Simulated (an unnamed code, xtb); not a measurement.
## CHBrFSi+: which of two structures lies lower

We compare a, a singlet given by its coordinates, with b, a singlet given by its coordinates. Both are isolated ions in the gas phase, relaxed with B3LYP-D3(BJ)/def2-SVP.

a (Å):

```xyz
5

C     0.5398   -0.5876    0.3908
Br   -1.0482    0.8492   -0.2224
F     0.2022   -1.2270    1.4676
Si   -0.2609   -1.0806   -1.3140
H     1.4009    0.0869    0.5400
```

Close contacts (Å): C1–Br2 2.23, C1–F3 1.30, C1–Si4 1.95, Br2–Si4 2.35, C1–H5 1.10.

b (Å):

```yaml
atoms:
  - { symbol: C, position_ang: [-2.0127, 1.0109, -2.0654] }
  - { symbol: Br, position_ang: [-3.0233, -0.3207, -1.4240] }
  - { symbol: F, position_ang: [-2.6313, 2.0332, -4.5372] }
  - { symbol: Si, position_ang: [-2.8143, 2.5812, -3.0359] }
  - { symbol: H, position_ang: [-1.0048, 1.0373, -1.6090] }
```

Close contacts (Å): C1–Br2 1.79, C1–Si4 2.01, F3–Si4 1.61, C1–H5 1.11.

Energies in hartree; the thermal terms are from B3LYP-D3(BJ)/def2-SVP harmonic frequencies (ideal gas, rigid rotor, one conformer each, 298.15 K, 1 atm) and include the zero-point energy:

```
                                a            b
E, CCSD(T)/def2-TZVP  −2999.777388  −2999.787590
   zero-point energy      0.019304      0.017062
        H(298 K) − E      0.025091      0.023515
        G(298 K) − E     −0.010346     −0.014270
```

Problem. Work out ΔE, ΔE₀, ΔH and ΔG for a → b in kJ/mol (1 Eh = 2625.50 kJ/mol) and the equilibrium ratio [b]/[a].

Solution. 1. ΔE = −2999.787590 − (−2999.777388) = −0.010202 Eh = −26.79 kJ/mol.
2. ΔE₀ = ΔE + ΔZPE = −0.010202 + (−0.002242) Eh = −32.67 kJ/mol.
3. ΔH = ΔE + (−0.001576) Eh = −30.92 kJ/mol.
4. ΔG = ΔE + (−0.003924) Eh = −37.09 kJ/mol, so ΔS = (ΔH − ΔG)/T = +20.7 J/(mol K).
5. kT = 0.9442 mEh, so K = [b]/[a] = exp(−ΔG/kT) = exp(+14.96) ≈ 3.1 × 10^6.

Structure b is favoured at this temperature. An error of 4 kJ/mol in ΔG would change K by a factor of 5. Large T1 diagnostics make the coupled-cluster value less sure. Mirror images and further conformers aren't counted.

Other levels gave ΔE = −2.8 (B3LYP-D3(BJ)/def2-SVP); −35.0 (HF/def2-TZVP); −17.8 (MP2/def2-TZVP) kJ/mol. The correlated steps freeze 16 core orbitals; the filled d shell of Br is correlated, in a basis made for valence electrons. Programs: unnamed code.

The unnamed code was a development build.
